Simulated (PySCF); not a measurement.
Two species compared at the same levels of theory.

First species: C₃H₈N₂.
Cartesian coordinates in Å at the GFN2-xTB level; atoms count from 1:
```
atom  x, y, z in Å
N1     2.1476   -0.1997   -0.3311
N2     0.9912    0.5818   -0.6069
C3    -0.0764    0.4283    0.3360
C4    -1.4960    0.5689   -0.1050
C5    -0.9860   -0.7774    0.3233
H6     2.6618    0.2570    0.4180
H7     1.9022   -1.1427   -0.0149
H8     0.6783    0.3377   -1.5438
H9     0.1963    0.8337    1.3059
H10   -1.6833    0.7275   -1.1562
H11   -2.1830    1.0931    0.5406
H12   -1.3251   -1.1869    1.2625
H13   -0.8320   -1.5209   -0.4459
```

Second species: C₆H₈N₂O.
SMILES: `C=N[C@@H]1C=C[C@H]1NC=O`

Levels: CAM-B3LYP/def2-SVPD for dipole moment, HOMO energy, LUMO energy, HOMO–LUMO gap, static isotropic polarisability and electronic spatial extent ⟨r²⟩ about the centre of nuclear charge; TDDFT CAM-B3LYP/def2-SVPD for lowest singlet excitation; TDA CAM-B3LYP/def2-SVPD for lowest triplet excitation (Tamm–Dancoff); GFN2-xTB for rotational constant A and rotational constant C. Geometries: GFN2-xTB. Each structure is a single optimised conformer of the isolated species, non-relativistic unless stated; the electronic structure was computed with PySCF and density fitting.

Dipoles, sizes and rotational constants follow the conformer. The torsions of the flexible species, by atom-mapped SMILES:
- `[NH2:1][NH:2][CH:3]1[CH2:4][CH2:5]1`: N1–N2–C3–C4 -149°, H–N1–N2–C3 -77°, H–N1–N2–C3 41°
- `[CH2:1]=[N:2][C@@H:3]1[CH:4]=[CH:5][C@H:6]1[NH:7][CH:8]=[O:9]`: C1–N2–C3–C4 134°, C5–C6–N7–C8 -158°, C6–N7–C8–O9 3°

```
                                                         property    column X    column Y
                                                    dipole moment      1.93 D      3.37 D
                                                      HOMO energy    -7.98 eV    -8.26 eV
                                                      LUMO energy     1.47 eV     0.54 eV
                                                    HOMO–LUMO gap     9.45 eV     8.80 eV
                                        lowest singlet excitation     6.35 eV     4.72 eV
                         lowest triplet excitation (Tamm–Dancoff)     6.15 eV     3.98 eV
                                  static isotropic polarisability     52.9 au     85.2 au
electronic spatial extent ⟨r²⟩ about the centre of nuclear charge   457 bohr²  1187 bohr²
                                            rotational constant A  12.956 GHz   2.354 GHz
                                            rotational constant C   3.018 GHz   0.979 GHz
```

Task: Which column belongs to which species?

Result: Column X is the first species and column Y the second. The first has 13 atoms and 40 electrons, the second 17 and 66.

Task: How does each property change from the first species to the second?

Result: dipole moment +1.44 D; HOMO energy -0.28 eV; LUMO energy -0.93 eV; HOMO–LUMO gap -0.65 eV; lowest singlet excitation -1.63 eV; lowest triplet excitation (Tamm–Dancoff) -2.17 eV; static isotropic polarisability +32.3 au; electronic spatial extent ⟨r²⟩ about the centre of nuclear charge +730 bohr²; rotational constant A -10.602 GHz; rotational constant C -2.039 GHz.

On the first: The polarisability is 7.83 Å³ as a volume (1 au = 0.148185 Å³), or 1.32 au for each of the 40 electrons. The dipole matches unit charges of opposite sign 0.40 Å apart (1 e·Å = 4.8032 D).

On the second: A dipole of 3.37 D is allowed in C1, and pure rotational transitions are dipole-allowed. The polarisability is 12.62 Å³ as a volume (1 au = 0.148185 Å³), or 1.29 au for each of the 66 electrons.

Run times: of two timed runs behind this (TDDFT CAM-B3LYP/def2-SVPD; inputs of 13 to 17 atoms), the shorter took 41 s of wall time and the longer 80 s, on one thread of Intel Xeon (where recorded). Some hosts were shared with other jobs.
